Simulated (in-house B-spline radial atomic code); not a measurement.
RPA and G0W0 on BLYP: No2+

Configuration [Rn] 5f14, mean-field start BLYP. Computed with an all-electron radial atomic-structure program (B-spline basis): all electrons, scalar-relativistic (spin-free one-electron X2C), finite nucleus, each spin shell either full or empty, empty states to l = 9 with an (l + 1/2)⁻⁴ tail; G0W0 by contour deformation at full frequency.

Without the two-electron picture change, the correlation of inner shells comes somewhat too large for so heavy an element.

Command:
```bash
python run_gw.py task.json out
```
Settings (radii: box in bohr, nucleus in fm):
```
Z                        102
electrons                100
configuration            [Rn] 5f14
hamiltonian              x2c
method                   b88,lyp
lmax                     9
rms_radius               5.89892
spin_polarised           False
box_radius               17.55
intervals                68
```

Cost of the run: 8.1 s on 1 thread of Intel(R) Xeon(R) Platinum 8375C CPU @ 2.90GHz (shared host).

Energies (hartree):

| term | value |
| --- | --- |
| mean-field total | -36601.88678 |
| Hartree-Fock functional on these orbitals | -36588.30854 |
| direct second order | -11.6 |
| second-order exchange | 2.7675 |
| SOSEX correction | 2.5519 |

Question: What is the RPA correlation energy, and what remains with SOSEX?

Answer: RPA gives -9.8561 hartree (-2.68 eV per electron); RPA + SOSEX gives -7.3042, and the second-order doubles -8.8329 hartree (no singles). SOSEX takes back 26 % of the RPA value.

Quasi-particle levels (eV):

```
level  occupied  mean field  Σx - vxc     Σc  QP weight     G0W0
   5f       yes     -20.568     -9.68      ?          ?        ?
   7s        no     -16.300      4.78  -1.48      0.966  -13.004
```

G0W0 = mean field + (Σx - vxc) + Σc, with Σc (partial-wave tail included) taken at the quasi-particle energy. Only the outer levels were computed. Levels of low weight are left out.

Question: Where does G0W0 put 5f?

Answer: At -28.135 eV, with Σc = 2.11 eV and a quasi-particle weight of 0.843. The tabulated removal energy is 25.8 ± 0.4 eV (NIST, semi-empirical); the calculation leaves out spin-orbit coupling, Breit and QED terms, and what these don't explain is the method's own error.
